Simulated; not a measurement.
The same path of AlH4NO2 + H2 (10 atoms, charge 0, multiplicity 1) was run 3 times with different band settings. Lost on the way: H9–H10. Made: Al1–H9, N2–H10.

These are results of an electronic-structure code, RKS CAM-B3LYP-D4/def2-SVP, not measurements.

Relaxed end points:

```xyz
10
Properties=species:S:1:pos:R:3
Al 0.046 -0.386 0.328
N -0.043 -0.349 2.089
H -0.882 -0.390 2.656
H 0.779 -0.311 2.682
O 1.589 -0.319 -0.366
H 1.769 -0.364 -1.306
O -1.300 -0.543 -0.689
H -2.223 -0.668 -0.465
H -0.192 2.542 0.479
H -0.168 2.111 1.111
```

```xyz
10
Properties=species:S:1:pos:R:3
Al -0.112 0.422 0.011
N -0.008 0.299 2.018
H -0.795 -0.293 2.292
H 0.867 -0.190 2.216
O 1.419 -0.355 -0.214
H 1.896 -0.432 -1.042
O -1.549 -0.542 -0.062
H -2.076 -0.712 -0.844
H -0.230 1.957 -0.401
H -0.038 1.170 2.547
```

Common settings: spring 5.0 eV/Å²; optimiser quadratic models (default); start path through a guess of the saddle point; force threshold 0.05 eV/Å; iteration limit 60; end points relaxed.

| run | movable images | climbing image |
| --- | --- | --- |
| 1 | 5 | yes |
| 2 | 3 | no |
| 3 | 8 | no |

Question: What does each run give, and how far can it be trusted?

Answer: Run 1: converged after 20 iterations, highest image 0.688 eV above the first end. A vibrational analysis at the climbing image gives one clearly imaginary mode, 1222i cm⁻¹: a first-order saddle point.
Run 2: converged after 15 iterations, highest image 0.156 eV above the first end. No image climbed, so the highest image needn't sit at the top of the path. A band with more images between the same ends climbed to 0.69 eV, so this one has probably stepped over the top. So few images can step over the top or miss a turn of the path.
Run 3: converged after 34 iterations, highest image 0.423 eV above the first end. The profile has 2 maxima (images 2, 6) with wells between them (image 3): this band takes more than one step, which may be the mechanism or a detour left from its start path. No image climbed, so the highest image needn't sit at the top of the path.
The orbitals stay closed-shell, which can raise the energy where a bond breaks towards radicals; this wasn't checked here.

Wall times: CAM-B3LYP-D4/def2-SVP relaxation (2 runs, 10 atoms), 15 to 29 s each; CAM-B3LYP-D4/def2-SVP vibrational analysis, 69 s; CAM-B3LYP-D4/def2-SVP path search (3 runs, 10 atoms), 72 s to 6.8 min each. They ran on 4 threads of Intel Xeon Platinum 8259CL (Skylake/Cascade Lake). Launch command: `dft run input.yaml --threads 4 --pin off --max-ram 5120MiB --backend cpu --events-out ev --progress --plain --runs-dir out`. This isn't a like-for-like benchmark. The hosts were shared, and the program was a development build.
